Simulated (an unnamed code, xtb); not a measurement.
Ligand exchange: C3H8BCl + HOI → C3H9BO + ICl

Species: C3H8BCl `CC(C)BCl`, singlet; HOI `OI`, singlet; C3H9BO `CC(C)BO`, singlet; ICl (iodine monochloride), singlet. The partners trade Cl for OH: B–Cl and I–OH bonds give way to B–OH and I–Cl.

Shapes, held fixed at every level: PBE0-D4/def2-TZVP. Flexible molecules stand in one conformer, not always the lowest. Programs: unnamed code, xtb 6.7.1. The zero-point and thermal change to 298 K, harmonic and unscaled (PBE0-D4/def2-TZVP), is +5.8 kJ/mol.

(1) Estimate ΔH(298 K) of this reaction.

## Answers

(1) The highest level, CCSD(T)/def2-TZVPP, gives ΔH(298 K) = -103.5 kJ/mol; the levels span -126.9 to -101.7. The column of differences is taken from that level and isn't an error. No measured value is set beside it here. For atoms past krypton def2 sets carry core potentials with scalar relativity. Outer-core shells of I are correlated, in sets that cover them unevenly.

```csv
level,kind,ΔH(298 K) (kJ/mol),less CCSD(T)/def2-TZVPP
GFN0-xTB,semi-empirical,-126.9,-23.4
HF/def2-TZVPP,Hartree–Fock,-122.6,-19.1
SPW92/def2-TZVPP,LDA,-109.9,-6.4
B3LYP-D4/def2-TZVPP,global hybrid,-110.4,-6.9
BHLYP-D4/def2-TZVPP,global hybrid,-116.6,-13.1
B2PLYP/def2-TZVPP,double hybrid,-108.1,-4.6
MP2/def2-TZVPP,perturbation theory,-101.7,+1.8
CCSD(T)/def2-TZVPP,coupled cluster or CI,-103.5,0.0
```

The unnamed code was a development build.
